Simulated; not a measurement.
Reactions of CH$_{6}$FNSn (`[CH3][SnH]([NH2])[F]`).

Calculated with an electronic-structure code (gas phase, PBE0-D4/def2-TZVP geometries, no zero-point term in ΔE). CBS: MP2 limit from def2 TZ/QZ plus the TZ coupled-cluster correction, frozen cores. This one scheme is used for every species. Functionals use def2-TZVPP. Elements past krypton have def2 core potentials. For Sn outer-core shells are correlated without core-valence functions, which leaves a few kJ/mol of doubt a bond. Each species was taken in one conformer, which may not be the lowest.

| reaction | CCSD(T)/CBS(def2) (eV) |
| --- | --- |
| `[CH3][SnH]([NH2])[F]` + CH₃OH → `C[O][SnH]([NH2])[F]` + CH₄ | -0.44 |
| `[CH3][SnH]([NH2])[F]` + `C[NH][AlH][SH]` → `C[N](C)[AlH][SH]` + `[NH2][SnH2][F]` | 0.67 |
| `[CH3][SnH]([NH2])[F]` + H₂S → `[CH3][SnH]([F])[SH]` + NH₃ | ? |
| `[CH3][SnH]([NH2])[F]` + `[CH3][AlH][OH]` → `[CH3][Al]([CH3])[OH]` + `[NH2][SnH2][F]` | -0.09 |

**Question.** Fill in the missing values. (Estimate.)

**Answer.** The calculation gave: `[CH3][SnH]([NH2])[F]` + H₂S → `[CH3][SnH]([F])[SH]` + NH₃: -0.69 eV.

Largest T1 diagnostic: 0.014, for `C[O][SnH]([NH2])[F]`.

Wall-clock times of runs on species here: PBE0-D4/def2-TZVP vibrational analysis (10 runs), 1.7 s to 5.3 min each. They ran on 2 to 4 threads of various AMD EPYC, Arm Neoverse and Intel Xeon processors (where recorded). Some shared hosts; development build.
